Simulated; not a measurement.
`[BH2][GaH][CH3]` + `NC(=O)S` → `BNC(=O)S` + `[CH3][GaH2]`  (cleavage of the B–Ga bond)

Calculated with an electronic-structure code (gas phase, PBE0-D4/def2-TZVP geometries, no zero-point term in ΔE). CCSD(T)/CBS is the MP2 limit (def2-TZVPP, def2-QZVPP) plus CCSD(T) − MP2 in def2-TZVPP, frozen cores. DFT in def2-TZVPP. B3LYP here is the variant with VWN-RPA as its local correlation; programs differ in this. For Ga outer-core shells are correlated without core-valence functions, which leaves a few kJ/mol of doubt a bond. Scalar relativity is left out up to krypton. Each species was taken in one conformer, which may not be the lowest.

(1) Is it downhill or uphill in electronic energy at CCSD(T)/CBS, and by how much? (Estimate.)

(2) What do these levels give: B3LYP-D4, r2SCANh-D4, BHLYP-D4, revPBE, r2SCAN, r2SCANh? (An estimate is asked.)

Largest T1 diagnostic among the species: 0.016.

Answers

(1) The program gave: Downhill: ΔE = -139.0 kJ/mol.

(2) The calculation gave: B3LYP-D4 -143.3, r2SCANh-D4 -141.4, BHLYP-D4 -145.7, revPBE -130.5, r2SCAN -140.4, r2SCANh -141.0 kJ/mol.

Leaving LDA and LC-ωPBE aside and taking each functional with its dispersion term where it has one, the values, not all of them listed here, spread over 11.6 kJ/mol, from CAM-B3LYP-D4 to PBE-D4. LDA lies −11.0 kJ/mol from PBE without D4. From BLYP to BHLYP (50 % exact exchange), in def2-TZVPP and without D4, ΔE moves by −6.4 kJ/mol.

Wall-clock times of runs on species here (7 to 9 atoms): PBE-D4/def2-TZVPP single point (4 runs), 1.6 to 2 s each; PBE0-D4/def2-TZVP vibrational analysis (4 runs), 51 s to 1.7 min each. They ran on 2 threads of various AMD EPYC, Arm Neoverse and Intel Xeon processors (where recorded). Some hosts were shared with other jobs. The program was a development build.
